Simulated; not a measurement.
# Nudged elastic band run: BH$_{7}$N$_{2}$S

input.yaml

```yaml
crystal:
  periodic: [false, false, false]
  atoms:
    - { symbol: B, position_ang: [0.068734, -0.550734, -0.363138] }
    - { symbol: H, position_ang: [0.042054, -1.394932, 0.50035] }
    - { symbol: "N", position_ang: [1.290221, -0.283412, -1.024547] }
    - { symbol: H, position_ang: [2.150729, -0.750773, -0.758017] }
    - { symbol: H, position_ang: [1.420986, 0.434527, -1.734075] }
    - { symbol: "N", position_ang: [-1.140137, 0.176316, -0.643242] }
    - { symbol: H, position_ang: [-2.028764, -0.197694, -0.317998] }
    - { symbol: H, position_ang: [-1.24986, 0.736782, -1.488579] }
    - { symbol: S, position_ang: [-1.107458, 2.983838, 1.415697] }
    - { symbol: H, position_ang: [-1.095435, 1.845671, 0.633407] }
    - { symbol: H, position_ang: [-0.315269, 2.411411, 2.360942] }
basis:
  gaussian: { orbitals: "6-31G*" }
hamiltonian:
  xc: pbe
neb:
  order_check: false
  images: 5
  f_tol: 0.03
  max_iterations: 60
  final_atoms:
    - { symbol: B, position_ang: [-0.38379787, 0.67064535, -0.69956127] }
    - { symbol: H, position_ang: [1.47478473, 0.05894122, 2.9854583] }
    - { symbol: "N", position_ang: [0.8774397, 0.01570133, -0.74188351] }
    - { symbol: H, position_ang: [1.0798739, -0.77234945, -1.35164262] }
    - { symbol: H, position_ang: [1.62575537, 0.22952932, -0.08894213] }
    - { symbol: "N", position_ang: [-1.5345137, 0.19348616, -1.39220082] }
    - { symbol: H, position_ang: [-1.51406997, -0.65170409, -1.95898967] }
    - { symbol: H, position_ang: [-2.33290095, 0.78855485, -1.59302547] }
    - { symbol: S, position_ang: [-0.46644889, 2.2353249, 0.31736314] }
    - { symbol: H, position_ang: [-1.80261173, 2.18902574, 0.56373066] }
    - { symbol: H, position_ang: [1.0122904, 0.45384467, 2.54049339] }
  initial_path:
    images:
      - { positions_ang: [[0.068734, -0.550734, -0.363138], [0.042054, -1.394932, 0.50035], [1.290221, -0.283412, -1.024547], [2.150729, -0.750773, -0.758017], [1.420986, 0.434527, -1.734075], [-1.140137, 0.176316, -0.643242], [-2.028764, -0.197694, -0.317998], [-1.24986, 0.736782, -1.488579], [-1.107458, 2.983838, 1.415697], [-1.095435, 1.845671, 0.633407], [-0.315269, 2.411411, 2.360942]] }
      - { positions_ang: [[0.04442818, -0.36889919, -0.24716542], [0.04606194, -0.94070411, 0.84138002], [1.29601918, -0.19396165, -0.96327762], [2.01637187, -0.8126507, -0.88054434], [1.53556224, 0.58953804, -1.52952615], [-1.2182987, 0.12814267, -0.67494577], [-2.03717152, -0.38993229, -0.42136542], [-1.37740693, 0.7789621, -1.4400975], [-0.80977585, 2.6715266, 1.18379019], [-1.23626417, 2.06310975, 0.58240357], [-0.22372524, 1.88586877, 2.13014845]] }
      - { positions_ang: [[0.02012235, -0.18706438, -0.13119285], [0.05006987, -0.48647621, 1.18241004], [1.30181737, -0.10451129, -0.90200825], [1.88201474, -0.8745284, -1.00307168], [1.65013848, 0.74454908, -1.3249773], [-1.2964604, 0.07996934, -0.70664954], [-2.04557903, -0.58217059, -0.52473284], [-1.50495386, 0.82114221, -1.39161601], [-0.5120937, 2.35921519, 0.95188339], [-1.37709335, 2.28054851, 0.53140013], [-0.13218148, 1.36032653, 1.8993549]] }
      - { positions_ang: [[-0.00418347, -0.00522956, -0.01522027], [0.05407781, -0.03224832, 1.52344006], [1.30761555, -0.01506094, -0.84073887], [1.74765761, -0.93640609, -1.12559902], [1.76471473, 0.89956013, -1.12042846], [-1.37462209, 0.03179601, -0.7383533], [-2.05398655, -0.77440888, -0.62810025], [-1.63250079, 0.86332231, -1.34313451], [-0.21441156, 2.04690379, 0.71997658], [-1.51792252, 2.49798726, 0.4803967], [-0.04063772, 0.8347843, 1.66856136]] }
      - { positions_ang: [[-0.1307216, 0.22006208, -0.24333394], [0.52764678, -0.0018518, 2.01077947], [1.1642236, -0.00480685, -0.80778709], [1.52506304, -0.88172055, -1.20094689], [1.71839494, 0.67621652, -0.77659968], [-1.42791929, 0.08569273, -0.95630248], [-1.87401436, -0.73350729, -1.07173006], [-1.86596751, 0.83839983, -1.4264315], [-0.298424, 2.10971083, 0.5857721], [-1.61281893, 2.39500009, 0.50817468], [0.31033832, 0.70780442, 1.95920537]] }
      - { positions_ang: [[-0.25725974, 0.44535371, -0.47144761], [1.00121576, 0.02854471, 2.49811889], [1.02083165, 0.00544724, -0.7748353], [1.30246847, -0.827035, -1.27629475], [1.67207516, 0.45287292, -0.43277091], [-1.4812165, 0.13958945, -1.17425165], [-1.69404216, -0.69260569, -1.51535986], [-2.09943423, 0.81347734, -1.50972849], [-0.38243645, 2.17251786, 0.45156762], [-1.70771533, 2.29201291, 0.53595267], [0.66131436, 0.58082454, 2.24984938]] }
      - { positions_ang: [[-0.38379787, 0.67064535, -0.69956127], [1.47478473, 0.05894122, 2.9854583], [0.8774397, 0.01570133, -0.74188351], [1.0798739, -0.77234945, -1.35164262], [1.62575537, 0.22952932, -0.08894213], [-1.5345137, 0.19348616, -1.39220082], [-1.51406997, -0.65170409, -1.95898967], [-2.33290095, 0.78855485, -1.59302547], [-0.46644889, 2.2353249, 0.31736314], [-1.80261173, 2.18902574, 0.56373066], [1.0122904, 0.45384467, 2.54049339]] }
```

Launched with:

```bash
$ dft run input.yaml --threads 1 --pin off --max-ram 2048MiB --backend cpu --events-out ev --progress --plain --runs-dir out
```

Output, in part (warnings, iteration lines):

```
NEB end point (image 0): max|allowed force component| = 2.538e-2 eV/Å (the criterion of neb.relax_end_points is 1.000e-2)
NEB end point (image 6): max|allowed force component| = 2.541e-2 eV/Å (the criterion of neb.relax_end_points is 1.000e-2)
NEB iter   1: max|band force component| = 2.805e1 eV/Å  barrier→ = 6.6333 eV  barrier← = 6.8538 eV  Δτ_max = 0.2000 Å  (197 SCF iters)
NEB iter   2: max|band force component| = 8.192e0 eV/Å  barrier→ = 3.1056 eV  barrier← = 3.3260 eV  Δτ_max = 0.2000 Å  (171 SCF iters)
NEB iter   3: max|band force component| = 4.439e0 eV/Å  barrier→ = 2.3742 eV  barrier← = 2.5946 eV  Δτ_max = 0.2000 Å  (160 SCF iters)
NEB iter   4: max|band force component| = 1.348e0 eV/Å  barrier→ = 2.1068 eV  barrier← = 2.3272 eV  Δτ_max = 0.2000 Å  (148 SCF iters)
NEB iter   5: max|band force component| = 1.016e0 eV/Å  barrier→ = 1.9428 eV  barrier← = 2.1633 eV  Δτ_max = 0.1672 Å  (142 SCF iters)
NEB iter   6: max|band force component| = 7.137e-1 eV/Å  barrier→ = 1.8259 eV  barrier← = 2.0463 eV  Δτ_max = 0.1958 Å  (139 SCF iters)
NEB iter   7: max|band force component| = 1.765e0 eV/Å  barrier→ = 1.6052 eV  barrier← = 1.8257 eV  Δτ_max = 0.0992 Å  (146 SCF iters)
NEB iter   8: max|band force component| = 1.164e0 eV/Å  barrier→ = 1.4045 eV  barrier← = 1.6250 eV  Δτ_max = 0.0998 Å  (143 SCF iters)
NEB iter   9: max|band force component| = 8.050e-1 eV/Å  barrier→ = 1.2290 eV  barrier← = 1.4495 eV  Δτ_max = 0.1000 Å  (144 SCF iters)
NEB iter  10: max|band force component| = 7.704e-1 eV/Å  barrier→ = 1.0382 eV  barrier← = 1.2587 eV  Δτ_max = 0.1005 Å  (145 SCF iters)
NEB iter  11: max|band force component| = 6.754e-1 eV/Å  barrier→ = 0.8559 eV  barrier← = 1.0764 eV  CI = image 2  Δτ_max = 0.2000 Å  (144 SCF iters)
NEB iter  12: max|band force component| = 9.195e-1 eV/Å  barrier→ = 1.1915 eV  barrier← = 1.4120 eV  CI = image 2  Δτ_max = 0.1001 Å  (155 SCF iters)
NEB iter  13: max|band force component| = 8.092e-1 eV/Å  barrier→ = 1.3223 eV  barrier← = 1.5428 eV  CI = image 2  Δτ_max = 0.0998 Å  (142 SCF iters)
NEB iter  14: max|band force component| = 8.347e-1 eV/Å  barrier→ = 1.3976 eV  barrier← = 1.6180 eV  CI = image 2  Δτ_max = 0.1974 Å  (141 SCF iters)
NEB iter  15: max|band force component| = 9.589e-1 eV/Å  barrier→ = 1.5132 eV  barrier← = 1.7337 eV  CI = image 2  Δτ_max = 0.2000 Å  (146 SCF iters)
NEB iter  16: max|band force component| = 1.088e0 eV/Å  barrier→ = 1.6139 eV  barrier← = 1.8343 eV  CI = image 2  Δτ_max = 0.1976 Å  (142 SCF iters)
NEB iter  17: max|band force component| = 1.188e0 eV/Å  barrier→ = 1.6686 eV  barrier← = 1.8890 eV  CI = image 2  Δτ_max = 0.1959 Å  (142 SCF iters)
NEB iter  18: max|band force component| = 1.357e0 eV/Å  barrier→ = 1.6379 eV  barrier← = 1.8583 eV  CI = image 2  Δτ_max = 0.1958 Å  (140 SCF iters)
NEB iter  19: max|band force component| = 1.489e0 eV/Å  barrier→ = 1.5225 eV  barrier← = 1.7429 eV  CI = image 2  Δτ_max = 0.1961 Å  (140 SCF iters)
NEB iter  20: max|band force component| = 1.745e0 eV/Å  barrier→ = 1.3465 eV  barrier← = 1.5670 eV  CI = image 2  Δτ_max = 0.1963 Å  (138 SCF iters)
NEB iter  21: max|band force component| = 2.054e0 eV/Å  barrier→ = 1.1122 eV  barrier← = 1.3327 eV  CI = image 2  Δτ_max = 0.2000 Å  (137 SCF iters)
NEB iter  22: max|band force component| = 2.036e0 eV/Å  barrier→ = 0.9083 eV  barrier← = 1.1287 eV  CI = image 2  Δτ_max = 0.1978 Å  (141 SCF iters)
NEB iter  23: max|band force component| = 2.086e0 eV/Å  barrier→ = 0.7842 eV  barrier← = 1.0046 eV  CI = image 2  Δτ_max = 0.1972 Å  (139 SCF iters)
NEB iter  24: max|band force component| = 2.212e0 eV/Å  barrier→ = 0.6805 eV  barrier← = 0.9009 eV  CI = image 2  Δτ_max = 0.2000 Å  (146 SCF iters)
NEB iter  25: max|band force component| = 2.541e0 eV/Å  barrier→ = 0.7653 eV  barrier← = 0.9858 eV  CI = image 2  Δτ_max = 0.2000 Å  (146 SCF iters)
NEB iter  26: max|band force component| = 2.946e0 eV/Å  barrier→ = 0.8080 eV  barrier← = 1.0284 eV  CI = image 2  Δτ_max = 0.1991 Å  (140 SCF iters)
NEB iter  27: max|band force component| = 3.194e0 eV/Å  barrier→ = 0.9540 eV  barrier← = 1.1744 eV  CI = image 2  Δτ_max = 0.2000 Å  (143 SCF iters)
NEB iter  28: max|band force component| = 3.288e0 eV/Å  barrier→ = 1.0515 eV  barrier← = 1.2719 eV  CI = image 2  Δτ_max = 0.2000 Å  (138 SCF iters)
NEB iter  29: max|band force component| = 3.304e0 eV/Å  barrier→ = 1.1702 eV  barrier← = 1.3907 eV  CI = image 2  Δτ_max = 0.2000 Å  (137 SCF iters)
NEB iter  30: max|band force component| = 3.266e0 eV/Å  barrier→ = 1.2294 eV  barrier← = 1.4499 eV  CI = image 2  Δτ_max = 0.2000 Å  (137 SCF iters)
NEB iter  31: max|band force component| = 3.166e0 eV/Å  barrier→ = 1.2952 eV  barrier← = 1.5156 eV  CI = image 2  Δτ_max = 0.1986 Å  (136 SCF iters)
NEB iter  32: max|band force component| = 3.086e0 eV/Å  barrier→ = 1.3226 eV  barrier← = 1.5430 eV  CI = image 2  Δτ_max = 0.1982 Å  (139 SCF iters)
NEB iter  33: max|band force component| = 2.836e0 eV/Å  barrier→ = 1.3349 eV  barrier← = 1.5554 eV  CI = image 2  Δτ_max = 0.1972 Å  (142 SCF iters)
NEB iter  34: max|band force component| = 3.643e0 eV/Å  barrier→ = 1.3554 eV  barrier← = 1.5758 eV  CI = image 3  Δτ_max = 0.2000 Å  (145 SCF iters)
NEB iter  35: max|band force component| = 2.495e0 eV/Å  barrier→ = 1.1084 eV  barrier← = 1.3288 eV  CI = image 3  Δτ_max = 0.2000 Å  (148 SCF iters)
NEB iter  36: max|band force component| = 1.821e0 eV/Å  barrier→ = 0.9466 eV  barrier← = 1.1671 eV  CI = image 3  Δτ_max = 0.2000 Å  (146 SCF iters)
NEB iter  37: max|band force component| = 1.056e0 eV/Å  barrier→ = 0.8366 eV  barrier← = 1.0570 eV  CI = image 3  Δτ_max = 0.2000 Å  (139 SCF iters)
NEB iter  38: max|band force component| = 1.065e0 eV/Å  barrier→ = 0.7541 eV  barrier← = 0.9746 eV  CI = image 3  Δτ_max = 0.2000 Å  (139 SCF iters)
NEB iter  39: max|band force component| = 1.101e0 eV/Å  barrier→ = 0.6795 eV  barrier← = 0.8999 eV  CI = image 3  Δτ_max = 0.2000 Å  (136 SCF iters)
NEB iter  40: max|band force component| = 1.016e0 eV/Å  barrier→ = 0.5800 eV  barrier← = 0.8005 eV  CI = image 3  Δτ_max = 0.2000 Å  (139 SCF iters)
NEB iter  41: max|band force component| = 9.140e-1 eV/Å  barrier→ = 0.4676 eV  barrier← = 0.6880 eV  CI = image 3  Δτ_max = 0.2000 Å  (135 SCF iters)
NEB iter  42: max|band force component| = 8.691e-1 eV/Å  barrier→ = 0.3665 eV  barrier← = 0.5869 eV  CI = image 3  Δτ_max = 0.2000 Å  (139 SCF iters)
NEB iter  43: max|band force component| = 8.959e-1 eV/Å  barrier→ = 0.1717 eV  barrier← = 0.3921 eV  CI = image 3  Δτ_max = 0.2000 Å  (136 SCF iters)
NEB iter  44: max|band force component| = 2.749e0 eV/Å  barrier→ = 0.1540 eV  barrier← = 0.3744 eV  CI = image 2  Δτ_max = 0.2000 Å  (136 SCF iters)
NEB iter  45: max|band force component| = 1.385e0 eV/Å  barrier→ = 0.4101 eV  barrier← = 0.6306 eV  CI = image 3  Δτ_max = 0.2000 Å  (138 SCF iters)
NEB iter  46: max|band force component| = 1.168e0 eV/Å  barrier→ = 0.2679 eV  barrier← = 0.4883 eV  CI = image 3  Δτ_max = 0.1990 Å  (138 SCF iters)
NEB iter  47: max|band force component| = 2.226e0 eV/Å  barrier→ = 0.1377 eV  barrier← = 0.3581 eV  CI = image 2  Δτ_max = 0.2000 Å  (136 SCF iters)
NEB iter  48: max|band force component| = 2.018e0 eV/Å  barrier→ = 0.5283 eV  barrier← = 0.7488 eV  CI = image 3  Δτ_max = 0.1996 Å  (144 SCF iters)
NEB iter  49: max|band force component| = 1.851e0 eV/Å  barrier→ = 0.3785 eV  barrier← = 0.5989 eV  CI = image 3  Δτ_max = 0.1996 Å  (136 SCF iters)
NEB iter  50: max|band force component| = 1.512e0 eV/Å  barrier→ = 0.2357 eV  barrier← = 0.4562 eV  CI = image 3  Δτ_max = 0.2000 Å  (139 SCF iters)
NEB iter  51: max|band force component| = 2.106e0 eV/Å  barrier→ = 0.1383 eV  barrier← = 0.3587 eV  CI = image 2  Δτ_max = 0.2000 Å  (143 SCF iters)
NEB iter  52: max|band force component| = 1.576e0 eV/Å  barrier→ = 0.2812 eV  barrier← = 0.5017 eV  CI = image 3  Δτ_max = 0.2000 Å  (136 SCF iters)
NEB iter  53: max|band force component| = 2.156e0 eV/Å  barrier→ = 0.2034 eV  barrier← = 0.4238 eV  CI = image 2  Δτ_max = 0.2000 Å  (143 SCF iters)
NEB iter  54: max|band force component| = 1.579e0 eV/Å  barrier→ = 0.3372 eV  barrier← = 0.5577 eV  CI = image 3  Δτ_max = 0.2000 Å  (137 SCF iters)
NEB iter  55: max|band force component| = 1.882e0 eV/Å  barrier→ = 0.3834 eV  barrier← = 0.6038 eV  CI = image 2  Δτ_max = 0.2000 Å  (137 SCF iters)
NEB iter  56: max|band force component| = 1.711e0 eV/Å  barrier→ = 0.3319 eV  barrier← = 0.5524 eV  CI = image 2  Δτ_max = 0.2000 Å  (136 SCF iters)
NEB iter  57: max|band force component| = 1.288e0 eV/Å  barrier→ = 0.4051 eV  barrier← = 0.6256 eV  CI = image 3  Δτ_max = 0.2000 Å  (134 SCF iters)
NEB iter  58: max|band force component| = 9.246e-1 eV/Å  barrier→ = 0.3813 eV  barrier← = 0.6017 eV  CI = image 2  Δτ_max = 0.2000 Å  (135 SCF iters)
NEB iter  59: max|band force component| = 6.528e-1 eV/Å  barrier→ = 0.3069 eV  barrier← = 0.5274 eV  CI = image 2  Δτ_max = 0.2000 Å  (134 SCF iters)
NEB iter  60: max|band force component| = 9.885e-1 eV/Å  barrier→ = 0.3628 eV  barrier← = 0.5833 eV  CI = image 3  Δτ_max = 0.2000 Å  (135 SCF iters)
Error: NEB band did not converge after 60 iterations: max|band force component| = 9.89e-1 eV/Å (threshold 3.0e-2); raise `neb.max_iterations` in a new run, which can start from the last band evaluated (`neb.initial_path`, with `crystal.atoms` and `neb.final_atoms` set to its first and last images), …
```

It did not converge within its limit. The band didn't meet its force threshold, so its energies are provisional: the largest band force was still 0.99 eV/Å, and over the last iterations the top moved between 0.31 and 0.38 eV. Neighbouring images lie up to 2.9 Å apart, so the band is torn or far too coarse. The orbitals stay closed-shell, which can raise the energy where a bond breaks towards radicals; this wasn't checked here.

Final band (atoms are numbered from 1 in the order of the input):

```
image  path coordinate (Å)  energy (eV)  B1–H2 (Å)  S9–H11 (Å)  B1–S9 (Å)
    0                 0.00         0.00       1.21        1.36       4.13
    1                 2.87         0.11       1.21        1.36       3.96
    2                 5.74         0.27       1.22        1.37       3.83
    3                 8.64         0.36       2.77        2.25       1.97
    4                11.38        -0.17       3.61        2.84       1.87
    5                14.11        -0.23       4.34        4.70       1.87
    6                16.81        -0.22       4.17        3.21       1.87
```

The run took 12 min on 1 thread of Arm Neoverse V2 (shared host), peak memory 0.13 GiB.
